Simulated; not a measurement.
Calculated with an electronic-structure code (gas phase, PBE0-D4/def2-TZVP geometries, no zero-point term in ΔE). CCSD(T)/CBS adds triple-zeta CCSD(T) − MP2 to the extrapolated MP2 energy (def2 sets, frozen cores). DFT in def2-TZVPP. B3LYP here is the variant with VWN-RPA as its local correlation; programs differ in this. Each species was taken in one conformer, which may not be the lowest.

`FB(S)[SiH2][SiH3]` + dimethylamine → `CN(C)B(F)S` + disilane  (cleavage of the B–Si bond)

`FB(S)[SiH2][SiH3]`:

```xyz
11

F    -0.225   -0.796   -2.268
B     0.003    0.302   -1.554
S    -0.620    1.884   -2.133
Si    0.992    0.189    0.210
Si   -0.399   -0.815    1.806
H    -1.225    1.424   -3.245
H     2.225   -0.634    0.054
H     1.377    1.549    0.678
H    -1.628    0.004    1.989
H    -0.797   -2.173    1.349
H     0.296   -0.933    3.115
```

`CNC`:

```xyz
10

C     0.558   -0.831   -0.677
N     0.141   -0.331    0.612
C    -0.455    0.982    0.537
H     0.948   -1.845   -0.576
H     1.367   -0.204   -1.066
H    -0.244   -0.841   -1.436
H    -0.509   -0.979    1.037
H     0.299    1.706    0.213
H    -0.804    1.291    1.524
H    -1.301    1.052   -0.168
```

`CN(C)B(F)S`:

Z-matrix (Å, degrees):
```
C
N 1 1.441
H 1 1.090 2 110.9
H 1 1.096 2 110.9 3 -120.1
H 1 1.096 2 110.8 3 120.0
C 2 1.445 1 114.0 3 -179.6
B 2 1.395 1 123.8 3 0.6
H 6 1.088 2 110.3 1 -180.0
H 6 1.096 2 110.8 1 -59.7
H 6 1.096 2 110.7 1 59.8
F 7 1.342 2 119.7 1 180.0
S 7 1.830 2 122.1 1 -0.0
H 12 1.341 7 94.2 2 -179.8
```

`[SiH3][SiH3]`:

Cartesian coordinates in Å:
```
Si 0.807 0.311 -0.787
Si -0.807 -0.311 0.787
H 0.619 1.733 -1.184
H 2.171 0.153 -0.217
H 0.697 -0.540 -2.002
H -2.172 -0.149 0.218
H -0.695 0.538 2.004
H -0.621 -1.734 1.181
```

Problem. Is it downhill or uphill in electronic energy at CCSD(T)/CBS, and by how much? (An estimate is asked.)

Solution. The program gave: Downhill: ΔE = -1.42 eV.

Problem. What do these levels give: r2SCAN-D4, ωB97X-V, ωB97M-V, PBE, r2SCAN, PBE0, B3LYP, HF/def2-TZVPP, CCSD/def2-TZVPP, HF/def2-QZVPP, MP2/def2-QZVPP, SCS-MP2/def2-QZVPP? (An estimate is asked.)

Solution. The calculation gave: r2SCAN-D4 -1.39, ωB97X-V -1.41, ωB97M-V -1.45, PBE -1.25, r2SCAN -1.38, PBE0 -1.33, B3LYP -1.38, HF/def2-TZVPP -1.50, CCSD/def2-TZVPP -1.45, HF/def2-QZVPP -1.50, MP2/def2-QZVPP -1.49, SCS-MP2/def2-QZVPP -1.48 eV.

Largest T1 diagnostic among the species: 0.015.

From PBE to PBE0 (25 % exact exchange), in def2-TZVPP and without D4, ΔE moves by −0.08 eV. The D4 term adds −0.03 eV with B3LYP and −0.02 eV with PBE0; it sums over pairs of atoms, weighted by their polarisabilities, and B3LYP, whose exchange is more repulsive, gets the larger term.

Wall times of runs on species here (8 to 13 atoms): PBE0-D4/def2-TZVPP single point (4 runs), 1.5 to 3.8 s each on 2 to 4 threads, plus one NVIDIA H100 GPU for one of the runs; wB97M-V/def2-TZVPP single point (4 runs), 3.2 to 9.5 s each on 2 to 4 threads, plus one NVIDIA H100 GPU for one of the runs; MP2/def2-QZVPP single point (4 runs), 3.4 to 25 s each on 2 to 4 threads, plus one NVIDIA H100 GPU for one of the runs; PBE0-D4/def2-TZVP vibrational analysis (3 runs), 20 s to 3 min each on 2 to 4 threads. They ran on AMD EPYC 7R13 or virtual AMD Turin (where recorded). Some hosts and some GPUs were shared, and the program was a development build.
